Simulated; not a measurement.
Consider the ligand exchange at a Zn–Br bond: `C[N](C)[Zn][Br]` + HCl → `C[N](C)[Zn][Cl]` + HBr.

Program: an electronic-structure code. Geometries: PBE0-D4/def2-TZVP. ΔE: electronic, gas phase. CBS: MP2 limit from def2 TZ/QZ plus the TZ coupled-cluster correction, frozen cores. This one scheme is used for every species. Functionals use def2-TZVPP. B3LYP here is the variant with VWN-RPA as its local correlation; programs differ in this. For Br outer-core shells are correlated without core-valence functions, which leaves a few kJ/mol of doubt a bond. Scalar relativity is left out up to krypton. One conformer a species, not always the lowest.

```
             level  ΔE (eV)
            PBE-D4     0.15
        r2SCAN0-D4     0.18
          BHLYP-D4     0.18
             B3LYP     0.15
           r2SCAN0     0.18
      MP2/def2-SVP     0.25
CCSD(T)/def2-TZVPP     0.17
    MP2/def2-QZVPP     0.18
```

Question: What does CCSD(T)/CBS give? (Best estimate.)

Answer: the program gave: +0.18 eV. The listed levels differ from it by -0.03, 0.00, 0.00, -0.03, 0.00, 0.07, -0.01, 0.00 eV.

Largest T1 diagnostic among the species: 0.014.

Leaving LDA and LC-ωPBE aside and taking each functional with its dispersion term where it has one, the values, not all of them listed here, spread over 0.07 eV, from B97M-V to PBE-QIDH. At CCSD(T), def2-SVP lies +0.04 eV from the extrapolated value and def2-TZVPP −0.02 eV. From BLYP to BHLYP (50 % exact exchange), in def2-TZVPP and without D4, ΔE moves by +0.04 eV.

Wall times of runs on species here (2 to 11 atoms): CCSD(T)/def2-SVP single point (2 runs), 0.1 to 0.45 s each on 2 threads; PBE0-D4/def2-TZVP vibrational analysis (4 runs), 1.5 s to 6.3 min each on 2 to 8 threads, plus one NVIDIA H100 GPU for one of the runs. They ran on AMD EPYC 7R13 or Arm Neoverse V2 (where recorded). Some hosts and some GPUs were shared, and the program was a development build.
